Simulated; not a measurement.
Cost and result up the ladder for TiCpCl2(PH3) (C₅H₈Cl₂PTi) (17 atoms). Total charge 0; doublet. Geometry: r2SCAN-D4/def2-SVP.

```xyz
17

Ti   -0.513   -0.849   -0.098
C     0.922    1.080   -0.153
C     0.256    0.964   -1.403
C     0.639   -0.274   -1.986
C     1.548   -0.920   -1.090
C     1.723   -0.077    0.040
H     0.846    1.925    0.533
H    -0.462    1.671   -1.820
H     0.275   -0.671   -2.935
H     2.005   -1.901   -1.229
H     2.318   -0.309    0.923
Cl   -0.245   -2.575    1.361
Cl   -2.584   -1.000   -1.012
P    -1.458    0.497    1.814
H    -0.681    0.791    2.967
H    -2.551   -0.136    2.455
H    -2.037    1.783    1.634
```

The program on 4 threads of Arm Neoverse V1 on a shared host. Times are rough, and most runs start from the orbitals of an earlier one. r2SCAN0-D4/def2-TZVP serves as the yardstick here, not as an exact answer. Differences are given only for rows in sets of like size (and for xTB, whose basis is part of the method), since another set adds its own error. Binding counts from free atoms at the same level (Ti triplet, C triplet, H doublet, Cl doublet, P quartet; other spins of the atoms weren't run), without zero-point energy or a counterpoise term.

Correlated methods freeze 25 core orbitals; core or outer-core shells of Ti are correlated, in sets that lack core-valence functions. The rows differ in basis, and correlated rows in double-zeta sets carry the largest basis error. No other spin state of charge 0 was run.

Correlated methods converge slowly with the basis, most of all in double-zeta sets.

| level | functions | wall time | binding energy per atom (eV) | difference from r2SCAN0-D4/def2-TZVP (eV) |
| --- | --- | --- | --- | --- |
| HF/STO-3G | 78 | 2 s | 4.07 | – |
| PBE-D4/def2-SVP | 195 | 9.5 s | 4.44 | – |
| MP2/def2-SVP | 195 | 15 s | 4.11 | – |
| PBE0-D4/def2-SVP | 195 | 16 s | 4.34 | – |
| PBE0-D4/def2-TZVP | 359 | 90 s | 4.30 | 0.08 |
| BHLYP-D4/def2-TZVP | 359 | 3.4 min | 4.08 | -0.13 |
| r2SCAN0-D4/def2-TZVP | 359 | 3.8 min | 4.22 | 0.00 |
